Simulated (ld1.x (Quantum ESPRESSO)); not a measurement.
## Plane-wave convergence, ultrasoft potential for Am

Am, ultrasoft, made with ld1.x (Quantum ESPRESSO) 7.5 (PBE, scalar-relativistic). Core [Xe] 4f14 5d10, reference 5f7 6s2 6p6 6d0 7s2 7p0. Waves: 6s (bound): rcut 1.80, rcutus 2.45 bohr; 7s (bound): rcut 1.80, rcutus 2.45 bohr; 6p (bound): rcut 2.30, rcutus 2.65 bohr; 7p (bound, empty): rcut 2.30, rcutus 2.65 bohr; 6d (bound, empty): rcut 2.25, rcutus 2.90 bohr; 6d channel at 1.8 Ry: rcut 2.25, rcutus 2.90 bohr; 5f (bound): rcut 1.20, rcutus 1.40 bohr; 5f channel at 0.8 Ry: rcut 1.20, rcutus 1.40 bohr. Local part: all-electron potential smoothed inside 1.60 bohr (lloc = -2). Core correction: Bessel-smoothed model core inside 1.10 bohr. Augmentation charge: PSQ, radius 1.15 bohr.

The pseudo-atom Hamiltonian at the reference potential is diagonalised in spherical Bessel functions j_l(qr) that vanish at 20 bohr, with q² up to the cutoff. All-electron valence levels (Ry): 6s -3.7355, 7s -0.2849, 6p -1.6801, 7p -0.0688, 6d -0.0864, 5f -0.1859.

**Question.** How do the lowest levels (Ry) of each channel move with the cutoff, and are there ghosts?

**Answer.**

| cutoff (Ry) | s #1 | s #2 | s #3 | p #1 | p #2 | p #3 | d #1 | f #1 | f #2 | Σ f·Δε (mRy) |
| --- | --- | --- | --- | --- | --- | --- | --- | --- | --- | --- |
| 8 | -3.7320 | -0.2644 | 0.0051 | -1.6688 | -0.0601 | 0.0589 | -0.0833 | 0.0956 | 0.2059 | 2087.3 |
| 12 | -3.7351 | -0.2806 | 0.0024 | -1.6797 | -0.0650 | 0.0565 | -0.0863 | 0.0956 | 0.2056 | 1983.5 |
| 18 | -3.7355 | -0.2848 | 0.0017 | -1.6800 | -0.0686 | 0.0549 | -0.0863 | 0.0955 | 0.2053 | 1972.1 |
| 30 | -3.7355 | -0.2849 | 0.0017 | -1.6801 | -0.0687 | 0.0549 | -0.0864 | 0.0954 | 0.2034 | 1970.1 |
| 40 | -3.7355 | -0.2849 | 0.0017 | -1.6801 | -0.0687 | 0.0548 | -0.0864 | 0.0923 | 0.1205 | 1947.9 |
| 50 | -3.7355 | -0.2849 | 0.0016 | -1.6801 | -0.0687 | 0.0548 | -0.0864 | -0.1206 | 0.0961 | 457.5 |
| 60 | -3.7355 | -0.2849 | 0.0016 | -1.6801 | -0.0687 | 0.0548 | -0.0864 | -0.1759 | 0.0960 | 71.0 |
| 80 | -3.7355 | -0.2849 | 0.0016 | -1.6801 | -0.0687 | 0.0548 | -0.0864 | -0.1845 | 0.0960 | 10.4 |
| 110 | -3.7355 | -0.2850 | 0.0016 | -1.6801 | -0.0687 | 0.0548 | -0.0864 | -0.1858 | 0.0960 | 1.5 |
| 140 | -3.7355 | -0.2850 | 0.0016 | -1.6801 | -0.0687 | 0.0548 | -0.0864 | -0.1858 | 0.0960 | 1.0 |
| 180 | -3.7355 | -0.2850 | 0.0016 | -1.6801 | -0.0687 | 0.0548 | -0.0864 | -0.1859 | 0.0960 | 0.3 |
| 400 | -3.7355 | -0.2850 | 0.0016 | -1.6801 | -0.0687 | 0.0548 | -0.0864 | -0.1860 | 0.0960 | 0.0 |

Result: no extra level below or beside the all-electron valence levels (s, p, d, f tested); 10 mRy is reached at 90 Ry and 1 mRy at 140 Ry.

The run behind this took 3.2 s (wall time) on one thread (processor not recorded).
